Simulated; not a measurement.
Series: H-ended zinc-blende III-V and SiC nanodots of 44 atoms. Gas-phase values, no solvent. Each species was relaxed from one start; no search for lower structures was made at this level. In the def2 sets, heavy atoms carry core potentials.

Level of theory: PBE-D3(BJ)/def2-SVP run with an electronic-structure code. All candidates: neutral, multiplicity 1.

```
Property         Result
-------------  --------
LUMO           -2.27 eV
dipole moment   22.33 D
HOMO–LUMO gap   2.84 eV
```

### Question
Identify which member has these values.
A) C22Si22H42 nanodot
B) B22P22H42 nanodot
C) B22N22H42 nanodot
D) Al22N22H42 nanodot

### Answer
B, B22P22H42 nanodot. The others give Al22N22H42 nanodot: -2.00 eV, 24.12 D, 3.41 eV; C22Si22H42 nanodot: -1.50 eV, 2.64 D, 4.37 eV; B22N22H42 nanodot: -1.63 eV, 24.16 D, 3.02 eV
